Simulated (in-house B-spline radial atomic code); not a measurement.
Inner levels of uranium as electrons are removed. A shift is the extra binding of the orbital against the neutral atom ([Rn] 5f3 6d1 7s2). Computed with a radial B-spline atomic code at the basis-set limit: non-relativistic Hartree-Fock, average of the configuration, point nuclei.

This level leaves out relativity, spin-orbit splitting included, which matters for heavy ions.

| ion | configuration | shift of 4s (eV) | shift of 3p (eV) | shift of 4p (eV) | radius of 4s (bohr) | radius of 3p (bohr) | radius of 4p (bohr) | Σ<r²> (bohr²) |
| --- | --- | --- | --- | --- | --- | --- | --- | --- |
| U48+ | [Kr] 4d8 | 1926.75 | 2221.41 | 1926.66 | 0.33504 | 0.16018 | 0.3312 | 2.4265 |
| U49+ | [Kr] 4d7 | 1995.04 | 2308.47 | 1994.53 | 0.33374 | 0.16 | 0.3298 | 2.292 |
| U50+ | [Kr] 4d6 | 2063.84 | 2396.34 | 2062.93 | 0.33245 | 0.15982 | 0.32841 | 2.1603 |
| U51+ | [Kr] 4d5 | ? | ? | ? | ? | ? | ? | ? |
| U52+ | [Kr] 4d4 | 2202.96 | 2574.51 | 2201.3 | 0.32989 | 0.15945 | 0.32565 | 1.9048 |
| U53+ | [Kr] 4d3 | 2273.28 | 2664.81 | 2271.28 | 0.32863 | 0.15926 | 0.32429 | 1.7809 |
| U54+ | [Kr] 4d2 | 2344.11 | 2755.9 | 2341.77 | 0.32737 | 0.15907 | 0.32294 | 1.6596 |
| U55+ | [Kr] 4d1 | ? | ? | ? | ? | ? | ? | ? |
| U56+ | [Ar] 3d10 4s2 4p6 | 2487.29 | 2940.49 | 2484.33 | 0.32488 | 0.15867 | 0.32027 | 1.4241 |
| U57+ | [Ar] 3d10 4s2 4p5 | 2553.31 | 3029.42 | 2556.21 | 0.32382 | 0.15867 | 0.31884 | 1.3013 |
| U58+ | [Ar] 3d10 4s2 4p4 | 2619.7 | 3118.96 | 2628.5 | 0.32277 | 0.15852 | 0.31757 | 1.1803 |
| U59+ | [Ar] 3d10 4s2 4p3 | ? | ? | ? | ? | ? | ? | ? |
| U60+ | [Ar] 3d10 4s2 4p2 | 2753.61 | 3299.85 | 2774.37 | 0.32068 | 0.15822 | 0.31508 | 0.944 |

Task: Fill in the row of U51+.

Result: shift of 4s (eV): 2133.14; shift of 3p (eV): 2485.02; shift of 4p (eV): 2131.86; radius of 4s (bohr): 0.33117; radius of 3p (bohr): 0.15964; radius of 4p (bohr): 0.32702; Σ<r²> (bohr²): 2.0312.

Task: Fill in the row of U55+.

Result: shift of 4s (eV): 2415.45; shift of 3p (eV): 2847.8; shift of 4p (eV): 2412.79; radius of 4s (bohr): 0.32612; radius of 3p (bohr): 0.15887; radius of 4p (bohr): 0.3216; Σ<r²> (bohr²): 1.5406.

Task: Fill in the row of U59+.

Result: shift of 4s (eV): 2686.47; shift of 3p (eV): 3209.11; shift of 4p (eV): 2701.22; radius of 4s (bohr): 0.32172; radius of 3p (bohr): 0.15837; radius of 4p (bohr): 0.31632; Σ<r²> (bohr²): 1.0613.

Cost: 14 timed runs behind this took 0.06 to 0.16 s of wall time each (median 0.07 s), on one thread (processor not recorded).
